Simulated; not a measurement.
All-electron atom: Fr3+ in [Xe] 4f14 5d10 6s1 6p4 7p1 (not the ground configuration). Method: scalar-relativistic Kohn-Sham, PBE, spin-unpolarised, spherical densities, finite nucleus; Fermi nuclear charge, rms radius 5.6951 fm; computed with a radial shooting solver on a logarithmic mesh with Libxc functionals.

Normalised radial functions P(r) = r R(r), r in bohr:

| r | 5d |
|---|---|
| 0.002412 | 0.0002 |
| 0.003322 | 0.0004 |
| 0.004575 | 0.0010 |
| 0.0063 | 0.0023 |
| 0.008676 | 0.0054 |
| 0.01185 | 0.0118 |
| 0.01632 | 0.0260 |
| 0.02248 | 0.0547 |
| 0.03096 | 0.1082 |
| 0.04263 | 0.1961 |
| 0.05871 | 0.3130 |
| 0.08085 | 0.4117 |
| 0.1104 | 0.3889 |
| 0.1521 | 0.1326 |
| 0.2095 | -0.3127 |
| 0.2885 | -0.6089 |
| 0.3972 | -0.3576 |
| 0.5471 | 0.3842 |
| 0.7474 | 1.0217 |
| 1.029 | 1.0934 |
| 1.417 | 0.6900 |
| 1.952 | 0.2672 |
| 2.688 | 0.0580 |
| 3.702 | 0.0060 |
| 5.057 | 0.0003 |
| 6.964 | 0.0000 |
| 9.591 | 0.0000 |
| 13.21 | 0.0000 |

5d: eigenvalue -92.349 eV, 2 radial nodes at r = 0.169, 0.470 bohr, <r> = 1.02 bohr, 90 % of the charge inside 1.50 bohr.

The run behind this needed 0.23 s (wall time) on one thread (processor not recorded).
